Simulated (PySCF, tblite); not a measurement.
Isomers of C7H15PS, one GFN2-xTB conformer each. Single-point energies are computed at PBE0/pcSseg-1 (PySCF, gas phase, no added dispersion term), electronic only.

```json
{"SMILES": "CC[C@@H]1CC[P@@](C)(=S)C1", "GFN2-xTB relative energy (kJ/mol)": "0.0"}
{"SMILES": "CC[P@@]1(=S)C[C@H](C)[C@H]1C", "GFN2-xTB relative energy (kJ/mol)": "54.4"}
{"SMILES": "C/C=C\\[P@](C)(=S)CCC", "GFN2-xTB relative energy (kJ/mol)": "113.0"}
{"SMILES": "CP(C)(=S)C1CCCC1", "GFN2-xTB relative energy (kJ/mol)": "0.4"}
{"SMILES": "C/C=C\\P(=S)(CC)CC", "GFN2-xTB relative energy (kJ/mol)": "116.9"}
```

Conformers: `[CH3:1][CH2:2][C@@H:3]1[CH2:4][CH2:5][P@@:6]([CH3:7])(=[S:8])[CH2:9]1` with C1–C2–C3–C4 -177°, C2–C3–C4–C5 -174°, C3–C4–C5–P6 41°, C4–C5–P6–C7 90°, C5–P6–C9–C3 -10°; `[CH3:1][CH2:2][P@@:3]1(=[S:4])[CH2:5][C@H:6]([CH3:7])[C@H:8]1[CH3:9]` with C1–C2–P3–S4 -55°, C2–P3–C5–C6 90°, P3–C5–C6–C7 139°, C5–C6–C8–C9 -143°, C2–P3–C8–C6 -89°; `[CH3:1]/[CH:2]=[CH:3]\[P@:4]([CH3:5])(=[S:6])[CH2:7][CH2:8][CH3:9]` with C2–C3–P4–C5 176°, C3–P4–C7–C8 -177°, P4–C7–C8–C9 -172°; `[CH3:1][P:2]([CH3:3])(=[S:4])[CH:5]1[CH2:6][CH2:7][CH2:8][CH2:9]1` with C1–P2–C5–C6 -64°, P2–C5–C6–C7 -141°, C5–C6–C7–C8 39°, C6–C7–C8–C9 -41°, C7–C8–C9–C5 27°; `[CH3:1]/[CH:2]=[CH:3]\[P:4](=[S:5])([CH2:6][CH3:7])[CH2:8][CH3:9]` with C2–C3–P4–S5 51°, C3–P4–C6–C7 -73°, C3–P4–C8–C9 180°.

Question: What does PBE0/pcSseg-1 give for the same structures?

Answer: 
| SMILES | PBE0/pcSseg-1 E (Eh) | PBE0/pcSseg-1 (kJ/mol) | GFN2-xTB (kJ/mol) | point group |
| --- | --- | --- | --- | --- |
| CC[C@@H]1CC[P@@](C)(=S)C1 | -1014.69602 | 0.0 | 0.0 | C1 |
| CP(C)(=S)C1CCCC1 | -1014.69521 | 2.1 | 0.4 | C1 |
| CC[P@@]1(=S)C[C@H](C)[C@H]1C | -1014.67366 | 58.7 | 54.4 | C1 |
| C/C=C\[P@](C)(=S)CCC | -1014.66238 | 88.3 | 113.0 | C1 |
| C/C=C\P(=S)(CC)CC | -1014.66118 | 91.5 | 116.9 | C1 |

Both levels put the same isomer lowest; measured from each level's own lowest isomer, the values differ by up to 25.4 kJ/mol (C/C=C\P(=S)(CC)CC: 116.9 against 91.5). As drawn, the highest has a C=C bond outside aromatic rings, which the lowest lacks. Neighbours about 10 kJ/mol apart or less (CC[C@@H]1CC[P@@](C)(=S)C1 and CP(C)(=S)C1CCCC1; C/C=C\[P@](C)(=S)CCC and C/C=C\P(=S)(CC)CC) can change places with a better method, another conformer or zero-point energy.

Question: Which frontier levels, dipoles and rotational constants go with these structures?

Answer: 
```
                      SMILES  HOMO (eV, PBE0/pcSseg-1)  LUMO (eV)  dipole (D)       A, B, C (MHz)
   CC[C@@H]1CC[P@@](C)(=S)C1                     -6.22       0.90        5.15  1964, 681.8, 623.5
            CP(C)(=S)C1CCCC1                     -6.31       0.83        4.51  1723, 837.9, 797.0
CC[P@@]1(=S)C[C@H](C)[C@H]1C                     -6.32       0.86        4.83  1547, 818.4, 763.8
        C/C=C\[P@](C)(=S)CCC                     -6.21      -0.60        4.38  1324, 780.3, 700.7
           C/C=C\P(=S)(CC)CC                     -6.25      -0.61        4.25  1214, 950.1, 809.7
```

Question: What happens when harmonic zero-point energies from GFN2-xTB frequencies are added?

Answer: 
```json
{"SMILES": "CC[C@@H]1CC[P@@](C)(=S)C1", "ZPE (kJ/mol)": "539.5", "electronic (kJ/mol)": "0.0", "with ZPE (kJ/mol)": "0.0"}
{"SMILES": "CP(C)(=S)C1CCCC1", "ZPE (kJ/mol)": "537.5", "electronic (kJ/mol)": "2.1", "with ZPE (kJ/mol)": "0.1"}
{"SMILES": "CC[P@@]1(=S)C[C@H](C)[C@H]1C", "ZPE (kJ/mol)": "537.0", "electronic (kJ/mol)": "58.7", "with ZPE (kJ/mol)": "56.2"}
{"SMILES": "C/C=C\\[P@](C)(=S)CCC", "ZPE (kJ/mol)": "528.6", "electronic (kJ/mol)": "88.3", "with ZPE (kJ/mol)": "77.4"}
{"SMILES": "C/C=C\\P(=S)(CC)CC", "ZPE (kJ/mol)": "529.2", "electronic (kJ/mol)": "91.5", "with ZPE (kJ/mol)": "81.1"}
```

The zero-point energies span 10.9 kJ/mol. The order is unchanged.

Wall time of the runs with 24 atoms in the input, where recorded: PBE0/pcSseg-1 NMR shielding in PySCF (5 runs), 52 s to 1.9 min each. They ran on one thread of AMD EPYC 7B13 or Arm Neoverse N1 (where recorded). The times give a sense of scale. Some hosts were shared with other jobs.
